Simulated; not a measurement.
Reaction (ligand exchange at a B–N bond): `CB(F)[NH][AlH2]` + `C[SeH]` → `C[Se]B(C)F` + `[NH2][AlH2]`

Isolated molecules relaxed with PBE0-D4/def2-TZVP; ΔE leaves out vibrations. CCSD(T)/CBS adds triple-zeta CCSD(T) − MP2 to the extrapolated MP2 energy (def2 sets, frozen cores). This one scheme is used for every species. Functionals use def2-TZVPP. B3LYP here is the variant with VWN-RPA as its local correlation; programs differ in this. HSE06 is defined as in plane-wave codes. For Se outer-core shells are correlated without core-valence functions, which leaves a few kJ/mol of doubt a bond. Scalar relativity is left out up to krypton. One conformer a species, not always the lowest. Close contacts that the SMILES don't draw, and that count in the energies: Al···F 2.01 Å in `CB(F)[NH][AlH2]`.

```json
{"level": "LDA (SPW92)", "ΔE (kcal/mol)": "12.3", "difference from CCSD(T)/CBS": "0.5"}
{"level": "PBE-D4", "ΔE (kcal/mol)": "9.6", "difference from CCSD(T)/CBS": "-2.2"}
{"level": "revPBE-D4", "ΔE (kcal/mol)": "8.9", "difference from CCSD(T)/CBS": "-2.9"}
{"level": "BLYP-D4", "ΔE (kcal/mol)": "9.6", "difference from CCSD(T)/CBS": "-2.2"}
{"level": "r2SCAN-D4", "ΔE (kcal/mol)": "11.7", "difference from CCSD(T)/CBS": "-0.1"}
{"level": "B97M-V", "ΔE (kcal/mol)": "11.6", "difference from CCSD(T)/CBS": "-0.2"}
{"level": "PBE0-D4", "ΔE (kcal/mol)": "11.1", "difference from CCSD(T)/CBS": "-0.7"}
{"level": "B3LYP-D4", "ΔE (kcal/mol)": "11.0", "difference from CCSD(T)/CBS": "-0.8"}
{"level": "r2SCANh-D4", "ΔE (kcal/mol)": "12.0", "difference from CCSD(T)/CBS": "0.2"}
{"level": "r2SCAN0-D4", "ΔE (kcal/mol)": "12.4", "difference from CCSD(T)/CBS": "0.6"}
{"level": "HSE06-D4", "ΔE (kcal/mol)": "11.0", "difference from CCSD(T)/CBS": "-0.8"}
{"level": "BHLYP-D4", "ΔE (kcal/mol)": "12.5", "difference from CCSD(T)/CBS": "0.7"}
{"level": "CAM-B3LYP-D4", "ΔE (kcal/mol)": "12.8", "difference from CCSD(T)/CBS": "1.0"}
{"level": "ωB97X-V", "ΔE (kcal/mol)": "12.3", "difference from CCSD(T)/CBS": "0.5"}
{"level": "B2PLYP", "ΔE (kcal/mol)": "11.5", "difference from CCSD(T)/CBS": "-0.3"}
{"level": "PBE-QIDH", "ΔE (kcal/mol)": "11.9", "difference from CCSD(T)/CBS": "0.1"}
{"level": "PBE", "ΔE (kcal/mol)": "9.9", "difference from CCSD(T)/CBS": "-1.9"}
{"level": "revPBE", "ΔE (kcal/mol)": "9.1", "difference from CCSD(T)/CBS": "-2.7"}
{"level": "BLYP", "ΔE (kcal/mol)": "10.2", "difference from CCSD(T)/CBS": "-1.6"}
{"level": "r2SCAN", "ΔE (kcal/mol)": "11.8", "difference from CCSD(T)/CBS": "0.0"}
{"level": "PBE0", "ΔE (kcal/mol)": "11.4", "difference from CCSD(T)/CBS": "-0.4"}
{"level": "r2SCANh", "ΔE (kcal/mol)": "12.1", "difference from CCSD(T)/CBS": "0.3"}
{"level": "HSE06", "ΔE (kcal/mol)": "11.3", "difference from CCSD(T)/CBS": "-0.5"}
{"level": "BHLYP", "ΔE (kcal/mol)": "13.1", "difference from CCSD(T)/CBS": "1.3"}
{"level": "CAM-B3LYP", "ΔE (kcal/mol)": "13.2", "difference from CCSD(T)/CBS": "1.4"}
{"level": "LC-ωPBE", "ΔE (kcal/mol)": "13.2", "difference from CCSD(T)/CBS": "1.4"}
{"level": "RPA@PBE/def2-TZVPP", "ΔE (kcal/mol)": "12.2", "difference from CCSD(T)/CBS": "0.4"}
{"level": "MP2/def2-SVP", "ΔE (kcal/mol)": "15.8", "difference from CCSD(T)/CBS": "4.0"}
{"level": "CCSD/def2-SVP", "ΔE (kcal/mol)": "16.8", "difference from CCSD(T)/CBS": "5.0"}
{"level": "CCSD(T)/def2-SVP", "ΔE (kcal/mol)": "16.5", "difference from CCSD(T)/CBS": "4.7"}
{"level": "HF/def2-TZVPP", "ΔE (kcal/mol)": "13.3", "difference from CCSD(T)/CBS": "1.5"}
{"level": "MP2/def2-TZVPP", "ΔE (kcal/mol)": "10.9", "difference from CCSD(T)/CBS": "-0.9"}
{"level": "SCS-MP2/def2-TZVPP", "ΔE (kcal/mol)": "11.7", "difference from CCSD(T)/CBS": "-0.1"}
{"level": "CCSD(T)/def2-TZVPP", "ΔE (kcal/mol)": "11.9", "difference from CCSD(T)/CBS": "0.1"}
{"level": "HF/def2-QZVPP", "ΔE (kcal/mol)": "13.8", "difference from CCSD(T)/CBS": "2.0"}
{"level": "MP2/def2-QZVPP", "ΔE (kcal/mol)": "11.0", "difference from CCSD(T)/CBS": "-0.8"}
{"level": "SCS-MP2/def2-QZVPP", "ΔE (kcal/mol)": "11.8", "difference from CCSD(T)/CBS": "0.0"}
{"level": "HF/CBS(def2)", "ΔE (kcal/mol)": "13.8", "difference from CCSD(T)/CBS": "2.0"}
{"level": "MP2/CBS(def2)", "ΔE (kcal/mol)": "10.8", "difference from CCSD(T)/CBS": "-1.0"}
{"level": "CCSD/CBS(def2)", "ΔE (kcal/mol)": "12.2", "difference from CCSD(T)/CBS": "0.4"}
{"level": "CCSD(T)/CBS", "ΔE (kcal/mol)": "11.8", "difference from CCSD(T)/CBS": "0"}
```

Largest T1 diagnostic among the species: 0.012.

From r2SCAN to r2SCAN0 (25 % exact exchange), in def2-TZVPP and without D4, ΔE moves by +0.8 kcal/mol. Leaving LDA and LC-ωPBE aside and taking each functional with its dispersion term where it has one, the values, not all of them listed here, spread over 4.1 kcal/mol, from revPBE-D4 to ωB97M-V. LDA lies +2.4 kcal/mol from PBE without D4.

CCSD(T)/CBS has its own doubt, a few kJ/mol and more with outer-core shells, so smaller differences from it don't rank the levels.

Wall-clock times of runs on species here (6 to 11 atoms): BLYP-D4/def2-TZVPP single point (4 runs), 1.4 to 3.9 s each on 2 to 4 threads; LC-wPBE/def2-TZVPP single point (2 runs), 1.9 to 2 s each on 2 to 4 threads; B3LYP-D4/def2-TZVPP single point (4 runs), 2 to 9 s each on 2 to 4 threads; wB97X-V/def2-TZVPP single point (4 runs), 4 to 15 s each on 2 to 4 threads; MP2/def2-QZVPP single point (3 runs), 9.5 to 51 s each on 2 to 4 threads; CCSD(T)/def2-QZVPP single point, 77 s on 2 threads. The processor was Arm Neoverse V2 (where recorded). Some hosts were shared with other jobs. The program was a development build.
